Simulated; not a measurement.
`BC[SiH](O)F` + `O[SiH3]` → `O[SiH2]C[SiH](O)F` + BH₃  (formal exchange of groups at a C–B bond)

Computed with an electronic-structure code on PBE0-D4/def2-TZVP structures; ΔE is electronic, products minus reactants. CCSD(T)/CBS adds triple-zeta CCSD(T) − MP2 to the extrapolated MP2 energy (def2 sets, frozen cores). This one scheme is used for every species. Functionals use def2-TZVPP. B3LYP here is the variant with VWN-RPA as its local correlation; programs differ in this. One conformer a species, not always the lowest.

`BC[SiH](O)F`:

Cartesian coordinates in Å:
```
B -0.401 -0.199 -1.582
C -0.646 0.636 -0.317
Si 0.121 -0.229 1.154
O 1.651 -0.720 0.877
F 0.091 0.818 2.360
H 0.557 0.004 -2.272
H -1.130 -1.104 -1.872
H -1.701 0.722 -0.033
H -0.184 1.630 -0.330
H -0.621 -1.426 1.587
H 2.263 -0.134 0.428
```

`O[SiH3]`:

```xyz
6

O     0.076   -0.963   -0.842
Si    0.120    0.214    0.310
H    -0.643   -0.945   -1.473
H     0.224    1.571   -0.294
H     1.320   -0.065    1.131
H    -1.097    0.188    1.168
```

`O[SiH2]C[SiH](O)F`:

Cartesian coordinates in Å:
```
O -0.332 -1.566 0.980
Si -1.359 -0.597 0.096
C -0.450 1.008 -0.123
Si 1.354 0.810 -0.537
O 2.108 -0.111 0.571
F 1.416 0.133 -1.987
H -0.623 -2.453 1.196
H -2.639 -0.422 0.837
H -1.662 -1.233 -1.213
H -0.524 1.586 0.805
H -0.943 1.587 -0.911
H 2.093 2.085 -0.633
H 1.562 -0.829 0.919
```

BH₃:

```xyz
4

B     0.000    0.000    0.000
H     0.499    0.939    0.541
H     0.576   -0.554   -0.886
H    -1.076   -0.385    0.345
```

```tsv
level	ΔE (kcal/mol)
B3LYP	1.4
MP2/def2-TZVPP	-1.3
CCSD(T)/def2-TZVPP	-1.0
HF/CBS(def2)	0.3
```

Q: What does CCSD(T)/CBS give? (An estimate is asked.)

A: Computed: -1.1 kcal/mol. The listed levels differ from it by 2.5, -0.2, 0.1, 1.4 kcal/mol.

Largest T1 diagnostic among the species: 0.012.

The D4 term adds −2.2 kcal/mol with B3LYP and −1.2 kcal/mol with PBE0; it sums over pairs of atoms, weighted by their polarisabilities, and B3LYP, whose exchange is more repulsive, gets the larger term. In def2-TZVPP, CCSD(T) changes the Hartree–Fock value by −1.1 kcal/mol (the triples alone add −0.2 kcal/mol) and MP2 changes it by −1.4 kcal/mol.

CCSD(T)/CBS has its own doubt, a few kJ/mol and more with outer-core shells, so smaller differences from it don't rank the levels.

Wall times of runs on species here (4 to 13 atoms): PBE0-D4/def2-TZVPP single point (4 runs), 0.45 to 4.8 s each on 2 to 4 threads, plus one NVIDIA H100 GPU for one of the runs; CCSD(T)/def2-TZVPP single point (4 runs), 0.85 s to 2.5 min each on 2 to 4 threads, plus one NVIDIA H100 GPU for one of the runs; PBE0-D4/def2-TZVP relaxation (4 runs), 2 to 54 s each on 2 to 4 threads, plus one NVIDIA H100 GPU for one of the runs; PBE0-D4/def2-TZVP vibrational analysis (3 runs), 3.5 s to 2.2 min each on 2 to 4 threads. They ran on AMD EPYC 7R13 or Arm Neoverse V1 (where recorded). Some hosts and some GPUs were shared with other jobs. The program was a development build.
